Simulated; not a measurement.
Geometry optimisation, DFT PBE, scalar-relativistic, plane waves, PAW.

Input file:

```yaml
crystal:
  lattice:
    - [0.0, 5.43, 5.43]
    - [5.43, 0.0, 5.43]
    - [5.43, 5.43, 0.0]
  atoms:
    - { symbol: Si, position: [0.0, 0.0, 0.0] }
    - { symbol: Si, position: [0.125, 0.125, 0.125] }
    - { symbol: Si, position: [0.0, 0.0, 0.5] }
    - { symbol: Si, position: [0.125, 0.125, 0.625] }
    - { symbol: Si, position: [0.0, 0.5, 0.0] }
    - { symbol: Si, position: [0.125, 0.625, 0.125] }
    - { symbol: Si, position: [0.0, 0.5, 0.5] }
    - { symbol: Si, position: [0.125, 0.625, 0.625] }
    - { symbol: Si, position: [0.5, 0.0, 0.0] }
    - { symbol: Si, position: [0.625, 0.125, 0.125] }
    - { symbol: Si, position: [0.5, 0.0, 0.5] }
    - { symbol: Si, position: [0.625, 0.125, 0.625] }
    - { symbol: Si, position: [0.5, 0.5, 0.0] }
    - { symbol: Si, position: [0.625, 0.625, 0.125] }
    - { symbol: Si, position: [0.5, 0.5, 0.5] }
    - { symbol: Si, position: [0.625, 0.625, 0.625] }
    - { symbol: P, position: [0.38506311, 0.85504186, 0.38703612], spin: 1.0 }
magnetization:
  spin_polarized: true
basis:
  ecutwfc: 420.0
kpoints:
  mp_grid: { grid: [2, 2, 2] }
hamiltonian:
  xc: pbe
  pseudopotentials: { kind: paw, paw: { folder: soft_1 } }
scf:
  occupations: { method: gaussian, width: 0.02 }
  lower_state_search: "off"
relax:
  f_tol: 0.03
  max_steps: 60
  adjacent_minimum: "off"
```

Run as:

```bash
$ dft run input.yaml --threads 2 --pin off --max-ram 5120MiB --backend cpu --events-out ev --progress --plain --runs-dir out
```

Q: Where does it end, and by what steps?

A: It converged. The force dipped under the threshold on the way, but the program's further checks kept it going. Limits of this set-up: coarse k mesh, a small cell, in which the defect meets its images. After 7 steps the energy has fallen by 0.167 eV; P17 moved furthest, 0.08 Å.

```csv
step,energy less start (eV),largest force component (eV/Å),accepted
0,0.0000,0.936,yes
1,-0.1427,0.435,yes
2,-0.0698,0.801,no
3,-0.1644,0.118,yes
4,-0.1667,0.023,yes
5,-0.1667,0.023,yes
6,-0.1669,0.009,yes
7,-0.1670,0.005,yes
```

```xyz
17
Lattice="0.0000 5.4300 5.4300 5.4300 0.0000 5.4300 5.4300 5.4300 0.0000" Properties=species:S:1:pos:R:3
Si -0.006 0.010 -0.007
Si 1.360 1.333 1.360
Si 2.726 2.708 -0.014
Si 4.101 4.074 1.361
Si 2.725 0.011 2.724
Si 4.074 1.358 4.073
Si 5.421 2.708 2.726
Si 6.792 4.071 4.021
Si -0.013 2.708 2.726
Si 1.361 4.074 4.101
Si 2.729 5.450 2.728
Si 4.071 6.797 4.070
Si 2.726 2.708 5.421
Si 4.021 4.071 6.791
Si 5.408 5.456 5.408
Si 6.793 6.844 6.792
P 6.754 4.114 6.754
```

The run took 75 s on 2 threads of Arm Neoverse V1, on a shared host, peak memory 0.69 GiB.
